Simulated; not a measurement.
Reactions of C3H9BSi, SMILES `C=CB(C)[SiH3]`.

Program: an electronic-structure code. Geometries: PBE0-D4/def2-TZVP. ΔE: electronic, gas phase. CCSD(T)/CBS is the MP2 limit (def2-TZVPP, def2-QZVPP) plus CCSD(T) − MP2 in def2-TZVPP, frozen cores. This one scheme is used for every species. Double bonds are as drawn, so ΔE can hold a change between cis and trans. Functionals use def2-TZVPP. Elements past krypton have def2 core potentials. For Se, Te outer-core shells are correlated without core-valence functions, which leaves a few kJ/mol of doubt a bond. Scalar relativity is left out up to krypton. Each species was taken in one conformer, which may not be the lowest. Close contacts that the SMILES don't draw, and that count in the energies: Cl···B 2.32 Å in `CB([SiH3])CCl`.

```
                                                                  reaction  CCSD(T)/CBS(def2) (kJ/mol)
                      `C=CB(C)[SiH3]` + CH₃NH₂ → `CNB(C)[SiH3]` + ethylene                           ?
               `C=CB(C)[SiH3]` + `CCC[TeH]` → `CCB(C)[SiH3]` + `C=CC[TeH]`                          12
           `C=CB(C)[SiH3]` + `BN(C)[SiH3]` → `BN([SiH3])CC=C` + `CB[SiH3]`                          48
`C=CB(C)[SiH3]` + `[F][Al]([F])[F]` → `CB(F)[SiH3]` + `C=[CH][Al]([F])[F]`                           ?
                      `C=CB(C)[SiH3]` + `CCl` → `CB([SiH3])CCl` + ethylene                          10
       `C=CB(C)[SiH3]` + `O[SiH](F)CCl` → `C=CB(C)Cl` + `O[SiH](F)C[SiH3]`                        -202
           `C=CB(C)[SiH3]` + `B/C=C(/N)F` → `CB(N)[SiH3]` + `B/C=C(\F)C=C`                        -129
               `C=CB(C)[SiH3]` + `N=C[SeH]` → `C=C/N=C\[SeH]` + `CB[SiH3]`                          51
                         `C=CB(C)[SiH3]` + `CCN` → `CB(C)[SiH3]` + `C=CCN`                           ?
```

(1) Fill in the missing values. (Estimate.)

Largest T1 diagnostic: 0.013, for `CB(F)[SiH3]`.

Results:

(1) The calculation gave: `C=CB(C)[SiH3]` + CH₃NH₂ → `CNB(C)[SiH3]` + ethylene: -129.2 kJ/mol; `C=CB(C)[SiH3]` + `[F][Al]([F])[F]` → `CB(F)[SiH3]` + `C=[CH][Al]([F])[F]`: +41.3 kJ/mol; `C=CB(C)[SiH3]` + `CCN` → `CB(C)[SiH3]` + `C=CCN`: +11.0 kJ/mol.

Wall-clock times of runs on species here (4 to 16 atoms): PBE0-D4/def2-TZVPP single point (26 runs), 0.35 to 7 s each; MP2/def2-QZVPP single point (23 runs), 4.9 to 56 s each; PBE0-D4/def2-TZVP relaxation (26 runs), 1.9 s to 2.1 min each; CCSD(T)/def2-TZVPP single point (26 runs), 2.7 s to 17 min each. They ran on 2 to 4 threads of various AMD EPYC, Arm Neoverse and Intel Xeon processors (where recorded). Some hosts were shared with other jobs. The program was a development build.
